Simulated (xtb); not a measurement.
Pt (SMILES [Pt]), triplet (GFN-xTB shapes and energies of metal compounds can be far from the true ones); GFN2-xTB with ALPB(water) (xtb).

Starting point, a job that works:

Here is a job for xtb.
```
$ xtb mol.xyz --gfn 2 --chrg 0 --uhf 2 --alpb water --json

# file mol.xyz
1

Pt     0.00000000     0.00000000     0.00000000
```

It converges to -4.36490 Eh.

Edit:
```diff
-$ xtb mol.xyz --gfn 2 --chrg 0 --uhf 2 --alpb water --json
+$ xtb mol.xyz --gfn 2 --uhf 2 --alpb water --json
+# file .CHRG
+1
+
```

Problem. Predict the outcome of the edited job.

Solution. A .CHRG file left from another job sets the charge, as no --chrg was typed. The run ends without an error, but with the wrong result: -3.99148 Eh against -4.36490 Eh for the correct input (234.3 kcal/mol). Signs: gap 0.27 eV in place of 5.89 eV.

Edit:
```diff
 # file mol.xyz
-1
+2
```

Problem. Predict the outcome of the edited job.

Solution. The first line of the XYZ file counts one atom too many. The program stops before any SCF cycle: `-1- Error: Atom number missmatch in xyz file`.

Edit:
```diff
-$ xtb mol.xyz --gfn 2 --chrg 0 --uhf 2 --alpb water --json
+$ xtb mol.xyz --gfn 2 --chrg 0 --uhf 2 --alpb water --iterations 3 --json
```

Problem. Predict the outcome of the edited job.

Solution. --iterations 3 is too few SCF cycles. The run doesn't converge: `-1- scf: Self consistent charge iterator did not converge`.

Edit:
```diff
 1
-
```

Problem. What happens when this is run?

Solution. The XYZ file lacks its comment line. The program stops before any SCF cycle: `-1- Error: Atom number missmatch in xyz file`.
